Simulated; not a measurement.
Isomers of C2H8GaNSi, relaxed with PBE0-D4/def2-TZVP; electronic energies, one conformer each and not always the lowest. Functionals use def2-TZVPP; CBS adds triple-zeta CCSD(T) − MP2 to the MP2 limit of def2-TZVPP and def2-QZVPP.

Outer-core shells of Ga are correlated without core-valence functions. Scalar relativity is left out up to krypton. Spin–orbit coupling is left out.

(1) Order them by energy at frozen-core CCSD(T)/CBS, lowest first. (Estimate.)
A. `[SiH3][CH2][Ga]1[CH2][NH]1`
B. `C[N]1C[SiH2][GaH]1`
C. `C[Si@H]1N[C@@H]1[GaH2]`
D. `[NH2][Ga]1[CH2]C[SiH2]1`
E. `[CH3][GaH]/[N]=C\[SiH3]`

(2) How do HF/CBS(def2), r2SCAN-D4, MP2/CBS(def2), B3LYP-D4 place them (kcal/mol, against `[NH2][Ga]1[CH2]C[SiH2]1`)? (Best estimate.)

Answers

(1) D (0.0 kcal/mol), B (16.1 kcal/mol), E (21.8 kcal/mol), C (27.9 kcal/mol), A (37.9 kcal/mol).

(2) The calculation gave: 
```
                      isomer  HF/CBS(def2)  r2SCAN-D4  MP2/CBS(def2)  B3LYP-D4
        `C[N]1C[SiH2][GaH]1`          14.6       14.2           17.5      13.1
    `C[Si@H]1N[C@@H]1[GaH2]`          23.9       25.4           27.6      25.9
   `[CH3][GaH]/[N]=C\[SiH3]`          10.7       21.1           24.9      16.5
`[SiH3][CH2][Ga]1[CH2][NH]1`          38.6       38.6           37.7      38.3
```

B3LYP here is the variant with VWN-RPA as its local correlation; programs differ in this.

Wall times of runs on species here (13 atoms): r2SCAN-D4/def2-TZVPP single point (5 runs), 1.9 to 3.7 s each; B3LYP-D4/def2-TZVPP single point (5 runs), 1.6 to 6.5 s each; CCSD(T)/def2-TZVPP single point (5 runs), 3.7 to 5.5 s each; PBE0-D4/def2-TZVP relaxation (5 runs), 8 to 70 s each. They ran on one NVIDIA H100 GPU, with 2 threads of AMD EPYC 7R13. The hosts and some GPUs were shared with other jobs. The program was a development build.
